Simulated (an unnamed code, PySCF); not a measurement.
Al2(mu-OMe)2(F)4 (C2H6Al2F4O2), SMILES C[O][Al]([F])[F].C[O][Al]([F])[F] (of the two monomers; the molecule is their bridged dimer), neutral, multiplicity 1.

Geometry optimised at r2SCAN-D4/def2-SVP. The isomer is the one that the SMILES or the coordinates give; other isomers of the formula were not compared. Other conformers were not sampled.

Vertical ionisation energy (IE) and electron affinity (EA) in eV. Rows of orbital energies are one-electron estimates. Where ΔSCF, EOM or ADC give a negative EA the extra electron is unbound and the value depends on the basis.

```csv
level,IE,EA
"−ε(HOMO), −ε(LUMO), B3LYP/def2-SVP (PySCF)",9.51,0.55
"ΔSCF, PBE0/def2-SVPD (unnamed code), final states of multiplicity 2 and 2",11.92,-0.38
```

Question: What vertical singlet–triplet gap does ΔSCF give with PBE0/def2-SVPD (unnamed code)? (The exact figures need the calculation; the answer reports its results.)

Answer: 7.98 eV (triplet above singlet where positive).
